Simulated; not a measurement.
Results of a calculation; reference values are marked as such.
Th, 90 electrons, occupied as [Rn] 6d2 7s2. Level of theory: Dirac Kohn-Sham, PBEsol, spin-unpolarised, spherical densities, point nucleus; open shells fill j = l - 1/2 first (a radial shooting solver on a logarithmic mesh with Libxc functionals).

Normalised radial functions P(r) = r R(r) (large component), r in bohr:

```
   r/bohr * 6p1/2 (the largest magnitude, 0.88, reaches the edge; | marks zero)
 0.001715                             *
 0.002362                             |*
 0.003227                             |*
 0.004444                             |*
  0.00612                             | *
 0.008428                             |  *
  0.01161                             |  *
  0.01598                             |   *
  0.02201                             |    *
  0.03031                             |    *
  0.04174                             |  *
  0.05749                            *|
  0.07917                        *    |
   0.1082                      *      |
   0.1489                           * |
   0.2051                             |      *
   0.2825                             |        *
    0.389                           * |
   0.5357               *             |
   0.7377                    *        |
    1.016                             |           *
    1.399                             |                          *
    1.927                             |                       *
    2.632                             |           *
    3.625                             |   *
    4.992                             |*
    6.874                             *
    9.467                             *
    13.04                             *
```

6p1/2: eigenvalue -28.945 eV, 4 radial nodes at r = 0.0543, 0.160, 0.375, 0.858 bohr, <r> = 1.72 bohr, 90 % of the charge inside 2.47 bohr.

The run behind this took 0.28 s of wall time on one thread (processor not recorded).
